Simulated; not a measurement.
Level of theory: frozen-core SC-NEVPT2@CASSCF(2e,2o)/cc-pVTZ // PBE0-D3(BJ)/def2-TZVP run with an electronic-structure code.

Input:
```yaml
crystal:
  periodic: [false, false, false]
  atoms:
    - { symbol: C, position_ang: [2.641065, -0.576035, 0.140991] }
    - { symbol: C, position_ang: [1.411345, -0.309372, 0.111049] }
    - { symbol: C, position_ang: [0.156528, -0.041756, 0.078143] }
    - { symbol: Si, position_ang: [-1.606532, 0.348719, 0.02601] }
    - { symbol: H, position_ang: [3.682409, -0.792457, 0.175115] }
    - { symbol: H, position_ang: [-1.800348, 1.8113, 0.200509] }
    - { symbol: H, position_ang: [-2.311672, -0.372477, 1.11671] }
    - { symbol: H, position_ang: [-2.172795, -0.06792, -1.28274] }
basis:
  gaussian: { orbitals: cc-pVTZ }
correlation:
  method: sc_nevpt2
  active_space: { window: { electrons: 2, orbitals: 2 } }
magnetization:
  spin_polarized: false
  initial_magnetization: 2
```

Output:

```
WARN dft: RAYON_NUM_THREADS=2 ignored (pool sized by the plan → 2); use --threads N
Functional definition: HF
1034 factors; integrals over basis functions are off by at most 1.2e-3 eV
mean field evaluation 1: about -11011.5324 eV, gradient 2.4e1 eV
mean field evaluation 2: about -11011.5442 eV, gradient 2.4e1 eV
mean field evaluation 4: about -11013.8449 eV, gradient 4.2e0 eV
mean field evaluation 8: about -11013.9106 eV, gradient 5.9e-1 eV
mean field evaluation 16: about -11013.9471 eV, gradient 9.1e-5 eV
mean field -11013.94710841 eV, -404.7550907127 hartree, gradient 2.1e-6 eV, S^2 2.000000; 2 other end points of the search recorded, 0 dependent functions left out
reference -11013.94710841 eV, -404.7550907127 hartree; 19, 17 occupied and 161, 163 virtual orbitals, 1034 factors
state -11013.94710841 eV, -404.7550907127 hartree
state -11013.94710841 eV, -404.7550907127 hartree; corrected -11029.54282391 eV, -405.3282226859 hartree
Total energy: -11029.54282391 eV, -405.3282226859 hartree
```
